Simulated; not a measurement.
`[SiH3]O[Si]Br` + CH₃SH → `CS[Si]O[SiH3]` + HBr  (ligand exchange at the Si–Br bond)

Program: an electronic-structure code. Geometries: PBE0-D4/def2-TZVP. ΔE: electronic, gas phase. CCSD(T)/CBS is the MP2 limit (def2-TZVPP, def2-QZVPP) plus CCSD(T) − MP2 in def2-TZVPP, frozen cores. This one scheme is used for every species. Functionals use def2-TZVPP. B3LYP here is the variant with VWN-RPA as its local correlation; programs differ in this. HSE06 is defined as in plane-wave codes. For Br outer-core shells are correlated without core-valence functions, which leaves a few kJ/mol of doubt a bond. Scalar relativity is left out up to krypton. Each species was taken in one conformer, which may not be the lowest.

```json
{"level": "LDA (SPW92)", "ΔE (kcal/mol)": "8.0", "difference from CCSD(T)/CBS": "-2.4"}
{"level": "PBE-D4", "ΔE (kcal/mol)": "8.9", "difference from CCSD(T)/CBS": "-1.5"}
{"level": "revPBE-D4", "ΔE (kcal/mol)": "8.4", "difference from CCSD(T)/CBS": "-2.0"}
{"level": "BLYP-D4", "ΔE (kcal/mol)": "9.5", "difference from CCSD(T)/CBS": "-0.9"}
{"level": "r2SCAN-D4", "ΔE (kcal/mol)": "9.4", "difference from CCSD(T)/CBS": "-1.0"}
{"level": "B97M-V", "ΔE (kcal/mol)": "9.2", "difference from CCSD(T)/CBS": "-1.2"}
{"level": "PBE0-D4", "ΔE (kcal/mol)": "9.7", "difference from CCSD(T)/CBS": "-0.7"}
{"level": "B3LYP-D4", "ΔE (kcal/mol)": "10.2", "difference from CCSD(T)/CBS": "-0.2"}
{"level": "r2SCAN0-D4", "ΔE (kcal/mol)": "10.1", "difference from CCSD(T)/CBS": "-0.3"}
{"level": "HSE06-D4", "ΔE (kcal/mol)": "9.7", "difference from CCSD(T)/CBS": "-0.7"}
{"level": "BHLYP-D4", "ΔE (kcal/mol)": "11.4", "difference from CCSD(T)/CBS": "1.0"}
{"level": "CAM-B3LYP-D4", "ΔE (kcal/mol)": "10.4", "difference from CCSD(T)/CBS": "0.0"}
{"level": "ωB97X-V", "ΔE (kcal/mol)": "10.8", "difference from CCSD(T)/CBS": "0.4"}
{"level": "ωB97M-V", "ΔE (kcal/mol)": "11.3", "difference from CCSD(T)/CBS": "0.9"}
{"level": "PBE-QIDH", "ΔE (kcal/mol)": "10.3", "difference from CCSD(T)/CBS": "-0.1"}
{"level": "PBE", "ΔE (kcal/mol)": "9.6", "difference from CCSD(T)/CBS": "-0.8"}
{"level": "revPBE", "ΔE (kcal/mol)": "10.2", "difference from CCSD(T)/CBS": "-0.2"}
{"level": "BLYP", "ΔE (kcal/mol)": "10.8", "difference from CCSD(T)/CBS": "0.4"}
{"level": "r2SCAN", "ΔE (kcal/mol)": "9.7", "difference from CCSD(T)/CBS": "-0.7"}
{"level": "PBE0", "ΔE (kcal/mol)": "10.3", "difference from CCSD(T)/CBS": "-0.1"}
{"level": "B3LYP", "ΔE (kcal/mol)": "11.2", "difference from CCSD(T)/CBS": "0.8"}
{"level": "r2SCAN0", "ΔE (kcal/mol)": "10.5", "difference from CCSD(T)/CBS": "0.1"}
{"level": "HSE06", "ΔE (kcal/mol)": "10.3", "difference from CCSD(T)/CBS": "-0.1"}
{"level": "BHLYP", "ΔE (kcal/mol)": "12.0", "difference from CCSD(T)/CBS": "1.6"}
{"level": "CAM-B3LYP", "ΔE (kcal/mol)": "11.1", "difference from CCSD(T)/CBS": "0.7"}
{"level": "LC-ωPBE", "ΔE (kcal/mol)": "10.6", "difference from CCSD(T)/CBS": "0.2"}
{"level": "RPA@PBE/def2-TZVPP", "ΔE (kcal/mol)": "9.7", "difference from CCSD(T)/CBS": "-0.7"}
{"level": "HF/def2-SVP", "ΔE (kcal/mol)": "12.3", "difference from CCSD(T)/CBS": "1.9"}
{"level": "MP2/def2-SVP", "ΔE (kcal/mol)": "9.2", "difference from CCSD(T)/CBS": "-1.2"}
{"level": "CCSD/def2-SVP", "ΔE (kcal/mol)": "9.6", "difference from CCSD(T)/CBS": "-0.8"}
{"level": "CCSD(T)/def2-SVP", "ΔE (kcal/mol)": "8.9", "difference from CCSD(T)/CBS": "-1.5"}
{"level": "HF/def2-TZVPP", "ΔE (kcal/mol)": "14.0", "difference from CCSD(T)/CBS": "3.6"}
{"level": "SCS-MP2/def2-TZVPP", "ΔE (kcal/mol)": "10.6", "difference from CCSD(T)/CBS": "0.2"}
{"level": "CCSD(T)/def2-TZVPP", "ΔE (kcal/mol)": "9.8", "difference from CCSD(T)/CBS": "-0.6"}
{"level": "HF/def2-QZVPP", "ΔE (kcal/mol)": "14.0", "difference from CCSD(T)/CBS": "3.6"}
{"level": "MP2/def2-QZVPP", "ΔE (kcal/mol)": "10.3", "difference from CCSD(T)/CBS": "-0.1"}
{"level": "SCS-MP2/def2-QZVPP", "ΔE (kcal/mol)": "10.8", "difference from CCSD(T)/CBS": "0.4"}
{"level": "HF/CBS(def2)", "ΔE (kcal/mol)": "14.0", "difference from CCSD(T)/CBS": "3.6"}
{"level": "MP2/CBS(def2)", "ΔE (kcal/mol)": "10.6", "difference from CCSD(T)/CBS": "0.2"}
{"level": "CCSD/CBS(def2)", "ΔE (kcal/mol)": "11.3", "difference from CCSD(T)/CBS": "0.9"}
{"level": "CCSD(T)/CBS", "ΔE (kcal/mol)": "10.4", "difference from CCSD(T)/CBS": "0"}
```

Largest T1 diagnostic among the species: 0.014.

At CCSD(T), def2-SVP lies −1.5 kcal/mol from the extrapolated value and def2-TZVPP −0.6 kcal/mol. In def2-TZVPP, CCSD(T) changes the Hartree–Fock value by −4.2 kcal/mol (the triples alone add −0.9 kcal/mol) and MP2 changes it by −4.0 kcal/mol. Leaving LDA and LC-ωPBE aside and taking each functional with its dispersion term where it has one, the values spread over 3.0 kcal/mol, from revPBE-D4 to BHLYP-D4. LDA lies −1.6 kcal/mol from PBE without D4.

CCSD(T)/CBS has its own doubt, a few kJ/mol and more with outer-core shells, so smaller differences from it don't rank the levels.

Wall-clock times of runs on species here (2 to 11 atoms): LC-wPBE/def2-TZVPP single point (2 runs), 0.4 to 0.55 s each; BHLYP-D4/def2-TZVPP single point (4 runs), 0.4 to 4.1 s each; CCSD(T)/def2-SVP single point (4 runs), 0.2 to 5.5 s each; B97M-V/def2-TZVPP single point (4 runs), 0.9 to 9.5 s each; CCSD(T)/def2-QZVPP single point (2 runs), 6.5 to 14 s each; PBE0-D4/def2-TZVP vibrational analysis (4 runs), 3.5 s to 2.3 min each. They ran on 2 to 4 threads of various AMD EPYC and Intel Xeon processors (where recorded). Some hosts were shared, so the times are rough. The program was a development build.
